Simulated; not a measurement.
The numbers below are computed, except where a source is named.
All-electron atom: Es10+ in [Hg] 5f7 6p2. Level of theory: Dirac Kohn-Sham, LB94 model potential, spin-unpolarised, spherical densities, finite nucleus; open shells fill j = l - 1/2 first; Fermi nuclear charge, rms radius 5.85 fm (estimated from 0.836 A^(1/3) + 0.57 fm) (a radial shooting solver on a logarithmic mesh with Libxc functionals).

Spin-orbit splittings of the eigenvalues, e(l+1/2) - e(l-1/2), with zeta = 2 splitting/(2l+1) and mean radii in bohr:

| shell | occ. | splitting (eV) | zeta (eV) | <r> j=l-1/2 | <r> j=l+1/2 |
|---|---|---|---|---|---|
| 2p | 6 | 5589 | 3726 | 0.04014 | 0.05139 |
| 3p | 6 | 1311 | 874.1 | 0.1226 | 0.1427 |
| 3d | 10 | 254.1 | 101.6 | 0.1225 | 0.1283 |
| 4p | 6 | 352.7 | 235.1 | 0.2806 | 0.3191 |
| 4d | 10 | 63.11 | 25.24 | 0.3129 | 0.3239 |
| 4f | 14 | 17.53 | 5.008 | 0.3066 | 0.3118 |
| 5p | 6 | 92.99 | 61.99 | 0.5915 | 0.6721 |
| 5d | 10 | 13.99 | 5.595 | 0.7306 | 0.7564 |
| 5f | 7 | 2.449 | 0.6997 | 0.9399 | 0.9556 |
| 6p | 2 | 21.53 | 14.36 | 1.250 | 1.400 |

The run behind this took 0.25 s of wall time on one thread (processor not recorded).
